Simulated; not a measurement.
Values are calculated unless marked as measured or tabulated.
Neutral tennessine, configuration [Rn] 5f14 6d10 7s2 7p5 (a chosen configuration; the ground configuration is not known).

Level of theory: Dirac Kohn-Sham, BLYP, spin-unpolarised, spherical densities, finite nucleus; open shells are shared between the two j in proportion to 2j + 1; Fermi nuclear charge, rms radius 6.13 fm (estimated from 0.836 A^(1/3) + 0.57 fm) (a radial shooting solver on a logarithmic mesh with Libxc functionals).

Energy parts (hartree):
| part | energy |
|---|---|
| total | -53528.6456 |
| kinetic | 80802.8928 |
| electron-nucleus | -152274.9564 |
| Hartree | 18716.4997 |
| exchange-correlation | -773.0817 |

Orbitals (lengths in bohr, moments of r in powers of bohr; <r^-3> diverges for s and p1/2):
| orbital | occ. | eigenvalue (hartree) | <r^-3> | small-component weight |
|---|---|---|---|---|
| 1s1/2 | 2 | -7945.753 | - | 2.31e-01 |
| 2s1/2 | 2 | -1651.662 | - | 5.77e-02 |
| 2p1/2 | 2 | -1618.364 | - | 5.89e-02 |
| 2p3/2 | 4 | -1102.800 | 88100 | 4.27e-02 |
| 3s1/2 | 2 | -447.5273 | - | 2.03e-02 |
| 3p1/2 | 2 | -429.4093 | - | 2.06e-02 |
| 3p3/2 | 4 | -303.7657 | 24490 | 1.57e-02 |
| 3d3/2 | 4 | -273.5949 | 4452 | 1.56e-02 |
| 3d5/2 | 6 | -253.4615 | 2837 | 1.47e-02 |
| 4s1/2 | 2 | -131.0432 | - | 8.03e-03 |
| 4p1/2 | 2 | -121.7399 | - | 8.00e-03 |
| 4p3/2 | 4 | -85.40574 | 7336 | 6.13e-03 |
| 4d3/2 | 4 | -70.57329 | 1316 | 5.90e-03 |
| 4d5/2 | 6 | -65.02226 | 805.3 | 5.53e-03 |
| 4f5/2 | 6 | -45.62944 | 222.3 | 5.17e-03 |
| 4f7/2 | 8 | -43.97247 | 199.3 | 5.02e-03 |
| 5s1/2 | 2 | -35.81141 | - | 3.13e-03 |
| 5p1/2 | 2 | -31.48634 | - | 3.03e-03 |
| 5p3/2 | 4 | -20.73326 | 2168 | 2.26e-03 |
| 5d3/2 | 4 | -14.34219 | 357.1 | 2.02e-03 |
| 5d5/2 | 6 | -12.87469 | 213.8 | 1.87e-03 |
| 6s1/2 | 2 | -7.45246 | - | 1.01e-03 |
| 6p1/2 | 2 | -5.77456 | - | 9.13e-04 |
| 5f5/2 | 6 | -5.22335 | 46.53 | 1.45e-03 |
| 5f7/2 | 8 | -4.88715 | 41.05 | 1.39e-03 |
| 6p3/2 | 4 | -3.26130 | 478.2 | 6.07e-04 |
| 6d3/2 | 4 | -1.24400 | 57.78 | 4.12e-04 |
| 6d5/2 | 6 | -1.01436 | 32.76 | 3.63e-04 |
| 7s1/2 | 2 | -0.87314 | - | 2.04e-04 |
| 7p1/2 | 1.66667 | -0.45374 | - | 1.45e-04 |
| 7p3/2 | 3.33333 | -0.17142 | 42.85 | 6.58e-05 |

The highest occupied level is 7p3/2 at -4.664 eV. The density falls to 0.001 e/bohr^3 at r = 4.93 bohr.

The calculation behind this took 0.24 s of wall time on one thread (processor not recorded).
